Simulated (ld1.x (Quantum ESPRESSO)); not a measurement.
# plutonium: variants of one TM semilocal potential

Base potential:

* Element: Pu (Z = 94)
* Generator: ld1.x (Quantum ESPRESSO) 7.5
* Type: norm-conserving Troullier–Martins (semilocal form)
* Functional: PBE
* Relativity: scalar-relativistic
* Frozen core: [Xe] 4f14 5d10
* Valence charge: 16
* Reference configuration: 5f6 6s2 6p6 6d0 7s0 7p0 (charge +2)
* Partial waves: 6s (bound): rc 2.15 bohr; 6d (bound, empty): rc 2.70 bohr; 5f (bound): rc 1.40 bohr; 6p (bound): rc 1.95 bohr
* Local potential: the p channel
* Core correction: none

All-electron outer shells of the reference configuration (PBE, scalar-relativistic, ld1.x):

```tsv
shell	level (eV)	outermost node (bohr)	outermost maximum (bohr)
5p	-236.20	0.39	0.67
5d	-119.20	0.41	0.76
6s	-62.41	0.75	1.29
6p	-35.74	0.85	1.56
5f	-15.21	0.42	0.99
7s	-14.60	1.68	3.18
6d	-13.14	1.03	2.27
7p	-9.71	2.11	4.08
```

Cutoffs, loose and tight: the cutoffs (Ry, on a coarse ladder) from which the occupation-weighted sum of valence levels, in a spherical-Bessel basis at the reference potential, stays within 10 and 1 mRy of its value at 400 Ry. They do not see the model core or the augmentation charge, which bear on the density cutoff. Test errors are all-electron minus pseudo excitation energies from the reference, over the configurations 5f6 6s2 6p6 6d0 7s2 7p0; 5f6 6s2 6p6 6d0 7s1 7p0; 5f5 6s2 6p6 6d0 7s0 7p0; 5f5 6s2 6p6 6d1 7s1 7p0; 5f5 6s2 6p6 6d0 7s2 7p0; 5f6 6s2 6p5 6d0 7s2 7p0; 5f6 6s2 6p6 6d1 7s0 7p0. A dash means not determined; rows that change the core or the reference have their own tests. The largest error is taken over the tests solved by every variant that gives reliable tests at all: 5f5 6s2 6p6 6d0 7s0 7p0; 5f5 6s2 6p6 6d0 7s2 7p0; 5f5 6s2 6p6 6d1 7s1 7p0; 5f6 6s2 6p5 6d0 7s2 7p0; 5f6 6s2 6p6 6d0 7s1 7p0; 5f6 6s2 6p6 6d1 7s0 7p0.

A true bound ghost makes a file unfit for plane-wave use even where its test errors are small: the radial tests pick states by their node count and pass the ghost by. Where a test does run into it, the solver fails or the error is huge.

In the semilocal form every listed channel keeps its own potential, so the choice of the local channel does not act on these tests. It acts once the file is put into the separable form.

A semilocal file is local in each channel, so a ghost entry of none says nothing of the separable form that plane-wave codes build from it.

| change | outcome | cutoff, loose | cutoff, tight | bound ghosts | largest test error (meV) |
| --- | --- | --- | --- | --- | --- |
| base | generated | 120 Ry | 140 Ry | none | +3104 |
| core correction a·sin(br)/r model core inside 1.42 bohr | generated | 120 Ry | 140 Ry | none | +3069 |
| wave 5f (bound): rc 1.40 bohr becomes 5f (bound): rc 1.16 bohr | generated | 140 Ry | 160 Ry | none | +3099 |
| wave 6p (bound): rc 1.95 bohr becomes 6p (bound): rc 2.56 bohr | generated | 120 Ry | 140 Ry | none | +3123 |
| wave 6d (bound): rc 2.70 bohr becomes 6d (bound): rc 2.14 bohr | generated | 120 Ry | 140 Ry | none | +3104 |
| local potential the f channel | generated | 120 Ry | 140 Ry | none | +3104 |
| wave 6s (bound): rc 2.15 bohr becomes 6s (bound): rc 2.64 bohr | generated | 120 Ry | 140 Ry | s | +9442 |
| all radii scaled by about 1.03 (s 2.22, p 2.02, d 2.80, f 1.44 bohr) | generated | 120 Ry | 140 Ry | none | +4287 |

(1) What comes out with this change to the base: all radii scaled by about 1.27 (s 2.72, p 2.46, d 3.42, f 1.78 bohr)?

(2) What comes out with this change to the base: reference 5f6 6s2 6p6 6d0 7s2 7p0?

(3) What comes out with this change to the base: wave 6s (bound): rc 2.15 bohr becomes 6s (bound): rc 2.84 bohr?

Answers

(1) outcome: generated; cutoff, loose: 100 Ry; cutoff, tight: 110 Ry; bound ghosts: s; largest test error (meV): -11995.

(2) outcome: failed: the pseudo-atom did not reach self-consistency.

(3) outcome: generated; cutoff, loose: 120 Ry; cutoff, tight: 140 Ry; bound ghosts: s; largest test error (meV): -12195.

Run times: 11 timed runs behind this (1 unconverged or failed) lasted 2.1 to 3.9 s of wall time each (median 2.6 s), on one thread (processor not recorded).
